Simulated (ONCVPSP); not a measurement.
Cutoff test, Si (Z = 14), ONCV

```
Element                 : Si
Generator               : ONCVPSP 4.0.1
Type                    : optimised norm-conserving Vanderbilt (ONCV)
Functional              : PBE
Relativity              : scalar-relativistic
Frozen core             : [Ne]
Valence charge          : 4
Reference configuration : 3s2 3p2
Partial waves           : 3s: rc 1.35 bohr, ncon 3, nbas 7, qcut 4.2 1/bohr, 1 projector; 3p: rc 2.10 bohr, ncon 3, nbas 6, qcut 4.7 1/bohr, 2 projectors, debl 1.8 Ha
Local potential         : polynomial inside 1.25 bohr (lpopt 5, dvloc0 -1 Ha)
Core correction         : none
```

Task: For each optimised wave give the share of its norm inside rc, the residual kinetic energy above qcut (Ha) and the cutoffs (Ha) for errors of 10, 1, 0.1 and 0.01 mHa per electron.

Result:

| wave | norm inside rc | residual KE | 10 mHa | 1 mHa | 0.1 mHa | 0.01 mHa |
| --- | --- | --- | --- | --- | --- | --- |
| 3s | 0.144 | 4.2e-04 | 4.9 | 7.5 | 43.7 | 133.9 |
| 3p | 0.319 | 3.1e-06 | 2.0 | 3.2 | 7.2 | 9.8 |
| p projector 2 | 0.137 | 5.7e-05 | 3.8 | 5.8 | 10.2 | 18.9 |

The occupied waves need 7.5 Ha and 44 Ha for 1 and 0.1 mHa. Note: ghosts flagged at negative energy: s at -1.07 eV; no localised positive-energy state flagged. A true bound ghost makes a file unfit for plane-wave use. 2 of 4 tests not solved or not reliable.

Run time: the ONCVPSP run behind this took 3.6 s on one thread (processor not recorded).
